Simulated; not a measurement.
Reactions of FGaGeH₄, SMILES `[F][GeH2][GaH2]`.

Isolated molecules relaxed with PBE0-D4/def2-TZVP; ΔE leaves out vibrations. CCSD(T)/CBS adds triple-zeta CCSD(T) − MP2 to the extrapolated MP2 energy (def2 sets, frozen cores). This one scheme is used for every species. Functionals use def2-TZVPP. For Ga, Ge, Se outer-core shells are correlated without core-valence functions, which leaves a few kJ/mol of doubt a bond. Scalar relativity is left out up to krypton. One conformer a species, not always the lowest.

| reaction | ωB97M-V (kJ/mol) | CCSD/CBS(def2) (kJ/mol) | PBE0-D4 (kJ/mol) | CCSD(T)/CBS(def2) (kJ/mol) |
| --- | --- | --- | --- | --- |
| `[F][GeH2][GaH2]` + `C[SeH]` → `C[Se][GaH2]` + `[F][GeH3]` | -80 | -84 | -80 | -86 |
| `[F][GeH2][GaH2]` + `N=C[SiH3]` → `[F][GeH2]/[N]=C/[SiH3]` + `[GaH3]` | 18 | 20 | 25 | 19 |
| `[F][GeH2][GaH2]` + `N#CO` → `N#C[O][GaH2]` + `[F][GeH3]` | -72 | -72 | -64 | -73 |
| `[F][GeH2][GaH2]` + `BO` → `B[O][GaH2]` + `[F][GeH3]` | -28 | -29 | -19 | -29 |
| `[F][GeH2][GaH2]` + H₂S → `[SH][GaH2]` + `[F][GeH3]` | -71 | -72 | -69 | -73 |
| `[F][GeH2][GaH2]` + PH₃ → `[PH2][GaH2]` + `[F][GeH3]` | -15 | -17 | -17 | -18 |
| `[F][GeH2][GaH2]` + H₂O → `[OH][GeH2][F]` + `[GaH3]` | -11 | -5 | 1 | -4 |
| `[F][GeH2][GaH2]` + H₂S → `[F][GeH2][SH]` + `[GaH3]` | -21 | -16 | -17 | -17 |

Largest T1 diagnostic: 0.016, for `B[O][GaH2]`.

Wall times of runs on species here (3 to 11 atoms): PBE0-D4/def2-TZVPP single point (18 runs), 0.2 to 4.7 s each; PBE0-D4/def2-TZVP vibrational analysis (17 runs), 0.8 s to 1.9 min each. They ran on 2 to 4 threads of various AMD EPYC and Arm Neoverse processors (where recorded). Some hosts were shared with other jobs. The program was a development build.
